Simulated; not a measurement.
He+, 1 electrons, occupied as 2s1 (not the ground configuration).

Method: scalar-relativistic Kohn-Sham, LDA (Slater exchange, Perdew-Wang correlation), spin-polarised, spherical densities, point nucleus; open shells are filled with parallel spins first; computed with a radial shooting solver on a logarithmic mesh with Libxc functionals.

Energy parts (eV):
| part | energy |
|---|---|
| total | -13.689 |
| kinetic | 13.469 |
| electron-nucleus | -27.080 |
| Hartree | 4.128 |
| exchange-correlation | -4.205 |

Orbitals (lengths in bohr, moments of r in powers of bohr; r(90%) holds 90 % of the orbital's charge):
orbital  occ.  eigenvalue (eV)  r(90%)
1s up       0         -51.7577    1.29
2s up       1         -10.8897    4.50
2p up       0         -10.1923    4.16

The highest occupied level is 2s up at -10.890 eV. The configuration is held as typed, so some empty levels lie below it. Summed over all electrons, <r^2> = 10.27 bohr^2, which gives a Langevin (diamagnetic) susceptibility term of -8.14 x 10^-6 cm^3/mol. Spin moment in Bohr magnetons: 1.

The run behind this took 0.03 s (wall time) on one thread (processor not recorded).
